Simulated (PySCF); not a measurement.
Isomers of C3H12GeSi, from PySCF, PBE0-D3(BJ)/def2-SVP geometry optimisation, gas phase. One conformer each, no zero-point energy, no frequencies.

Question: Which is lower in electronic energy at this level?
A. `[CH3:1][CH2:2][CH2:3][GeH2:4][SiH3:5]` with C1–C2–C3–Ge4 -179°, C2–C3–Ge4–Si5 54°: A = 3485, B = 1223, C = 961.9 MHz, dipole 0.96 D
B. `[CH3:1][CH2:2][Ge@H:3]([CH3:4])[SiH3:5]` with C1–C2–Ge3–C4 63°: A = 2616, B = 1881, C = 1409 MHz, dipole 1.10 D

Answer: B. That is `C[CH2][Ge@H]([CH3])[SiH3]`, 5.0 kcal/mol below the other.

| SMILES | mapped SMILES | E (Eh) | relative (kcal/mol) | relative (kJ/mol) | dipole (D) |
| --- | --- | --- | --- | --- | --- |
| C[CH2][Ge@H]([CH3])[SiH3] | [CH3:1][CH2:2][Ge@H:3]([CH3:4])[SiH3:5] | -2487.07893 | 0.0 | 0.0 | 1.10 |
| CC[CH2][GeH2][SiH3] | [CH3:1][CH2:2][CH2:3][GeH2:4][SiH3:5] | -2487.07104 | 5.0 | 20.7 | 0.96 |

Of two timed runs behind this (PBE0-D3(BJ)/def2-SVP geometry optimisation; inputs of 17 atoms), the shorter took 37 s of wall time and the longer 2.2 min, on one thread (processor not recorded).
